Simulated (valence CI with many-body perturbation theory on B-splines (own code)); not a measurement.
Results of a calculation; reference values are marked as such.
No70+: magnetic and hyperfine properties of the levels

Method: configuration interaction combined with many-body perturbation theory (CI+MBPT): four valence electrons over a frozen Dirac-Fock core [Ar] 3d10, radial functions for each j: 11 s, 11 p, 9 d, 7 f, 5 g, 2 h, 1 i, with the one-electron correlation potential Σ1 (screened to all orders), the two-electron term Σ2, the three-electron term Σ3, Breit, model QED; selected single and double excitations, second order for the rest (own B-spline code, finite nucleus).

The last digits are not significant, and no measured levels were compared; by estimate large intervals hold to a few tenths of a per cent, small ones and those within an open d or f shell to about a per cent.

A/g_I is the dipole constant over the nuclear g factor μ/I (μ in nuclear magnetons, uniformly magnetised nucleus), B/Q the quadrupole constant per barn. Both hold the static response of the core; the bare values leave it out. Large factors of s and p1/2 electrons are usually good to 5 to 10 %; those of open d and f shells near neutrality can be off by tens of per cent, and small factors of p3/2, d and f electrons come from cancelling terms and can be off by a factor of two or in sign, in half-filled shells by more. B is blank for J = 1/2, where it vanishes, and for nearly pure S terms. Energies count from the lowest level. Levels with J = 0 are left out.

Levels are named by their leading jj configuration (3d3/2^4 stands for four electrons in 3d with j = 3/2), which in mixed levels can hold well under half, so a name can repeat and another be missing. Letters in brackets count levels of one name in rising energy.

```
                         Level  E (eV)      g  A/g_I (MHz)  A/g_I bare  B/Q (MHz/b)  B/Q bare
        (4s^2 4p1/2 4p3/2) J=1   546.4  1.491      -754000     -740000       239000    233000
        (4s^2 4p1/2 4p3/2) J=2   552.8  1.158      1170000     1140000       457000    447000
        (4s 4p1/2^2 4p3/2) J=2   725.5  1.506      2790000     2720000       462000    451000
        (4s 4p1/2^2 4p3/2) J=1   747.7  1.114     -2310000    -2250000       259000    253000
        (4s^2 4p1/2 4d3/2) J=2   802.1  0.752      1100000     1080000        99200     98200
        (4s^2 4p1/2 4d3/2) J=1   833.0  0.842      -961000     -934000        50200     49700
        (4s^2 4p1/2 4d5/2) J=2   925.1  1.282      -600000     -583000        66300     65200
        (4s^2 4p1/2 4d5/2) J=3   927.1  1.102       712000      696000        72300     71200
        (4s 4p1/2^2 4d3/2) J=1   983.2  0.467     -2510000    -2450000        44300     43900
        (4s 4p1/2^2 4d3/2) J=2   989.7  1.110      2710000     2640000        86100     85400
        (4s 4p1/2^2 4d5/2) J=3  1102.0  1.331      1770000     1730000        72500     71200
            (4s^2 4p3/2^2) J=2  1104.4  1.316       202000      194000        19500     19100
        (4s 4p1/2^2 4d5/2) J=2  1114.9  1.039     -1680000    -1640000        58300     57400
        (4s^2 4p1/2 4f5/2) J=3  1196.8  0.814       693000      679000        26700     23900
        (4s^2 4p1/2 4f5/2) J=2  1207.4  0.877      -652000     -633000        14500     12500
        (4s^2 4p1/2 4f7/2) J=3  1236.9  1.194      -466000     -453000        17100     13200
        (4s^2 4p1/2 4f7/2) J=4  1237.5  1.075       520000      509000        15300     11000
    (4s 4p1/2 4p3/2^2) J=2 [a]  1263.7  1.551      1660000     1620000        63500     62100
        (4s 4p1/2 4p3/2^2) J=3  1278.4  1.318      2550000     2490000         6990      6950
    (4s 4p1/2 4p3/2^2) J=1 [a]  1300.1  1.302      2630000     2560000      -327000   -320000
    (4s 4p1/2 4p3/2^2) J=2 [b]  1301.2  1.083        14900       12600       -32800    -32200
    (4s 4p1/2 4p3/2^2) J=1 [b]  1304.0  1.332      1280000     1250000       267000    260000
        (4s^2 4p3/2 4d3/2) J=2  1374.5  1.031        11500       11500       -12600    -12400
        (4s^2 4p3/2 4d3/2) J=3  1376.6  1.071       183000      179000       546000    535000
        (4s^2 4p3/2 4d3/2) J=1  1377.8  1.088       200000      195000      -226000   -221000
        (4s 4p1/2^2 4f5/2) J=2  1379.3  0.665     -1650000    -1610000         7310      5460
        (4s 4p1/2^2 4f5/2) J=3  1381.6  1.054      1750000     1710000        12800     10400
        (4s 4p1/2^2 4f7/2) J=4  1415.6  1.248      1340000     1300000         3950      -177
        (4s 4p1/2^2 4f7/2) J=3  1421.7  1.012     -1280000    -1240000         3540      -107
        (4s^2 4p3/2 4d5/2) J=4  1465.2  1.239       104000      102000       570000    557000
        (4s^2 4p3/2 4d5/2) J=2  1474.4  1.218        66100       65800      -313000   -306000
         (4p1/2^2 4p3/2^2) J=2  1478.8  1.304       292000      282000        24300     23800
        (4s^2 4p3/2 4d5/2) J=3  1491.8  1.212       113000      111000       -37500    -36200
        (4s^2 4p3/2 4d5/2) J=1  1497.5  1.071       -48100      -41900        74200     72700
(4s 4p1/2 4p3/2 4d3/2) J=1 [a]  1514.8  1.108       951000      927000      -220000   -215000
```

Time and hardware: the calculation behind this took 3 min of wall time on one thread of Intel Xeon 6975P-C (Granite Rapids). The host was shared with other jobs.
